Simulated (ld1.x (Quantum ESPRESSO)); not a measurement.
**Building the PAW potential for Hf (Z = 72) (PW91, scalar-relativistic).**

ld1.x (Quantum ESPRESSO) 7.5 input, shortened:

```
&input
   title='Hf', zed=72., rel=1, dft='PW91', iswitch=3,
   config='[Xe] 4f14 5d2 6s1 6p0'
 /
 &inputp
   pseudotype=3, lpaw=.true., tm=.true., lloc=-1, rcloc=1.90,
   nlcc=.true., new_core_ps=.true., rcore=0.75,
   which_augfun='GAUSS', rmatch_augfun=1.50
 /
6
5S  1  0   2.00   0.00  1.45  1.60  0.0
6S  2  0   1.00   0.00  1.45  1.60  0.0
5P  2  1   6.00   0.00  2.50  2.80  0.0
6P  3  1   0.00   0.00  2.50  2.80  0.0
5D  3  2   2.00   0.00  1.65  2.05  0.0
5D  3  2   0.00  -0.05  1.65  2.05  0.0
 &test
   configts(1)='5s2 5p6 5d2 6s1 6p0'
 /
```

All-electron outer shells of the reference configuration (PW91, scalar-relativistic, ld1.x):

| shell | level (eV) | outermost node (bohr) | outermost maximum (bohr) |
| --- | --- | --- | --- |
| 5s | -74.02 | 0.55 | 1.01 |
| 5p | -42.58 | 0.60 | 1.16 |
| 4f | -23.84 | – | 0.45 |
| 6s | -11.03 | 1.36 | 2.78 |
| 5d | -9.27 | 0.67 | 1.67 |
| 6p | -6.41 | 1.64 | 3.62 |

Results:

* Largest excitation error: -285 meV (all-electron minus pseudo) for 5s2 5p6 5d0 6s0 6p0, out of 7 test configurations
* Lowest eigenvalue of the overlap operator: -3.21 (s channel); it is negative, so in a basis up to 400 Ry S is not positive definite and the file is unfit for use

The ghost test of this file was not conclusive. Its overlap operator is not positive definite in a basis up to 400 Ry (lowest eigenvalue s -3.21), so the file is unfit for use: the generalised eigenproblem breaks down once the basis is large enough, and its test numbers describe a broken file.

Generation and tests took about 4.2 s on one core of a shared server CPU.
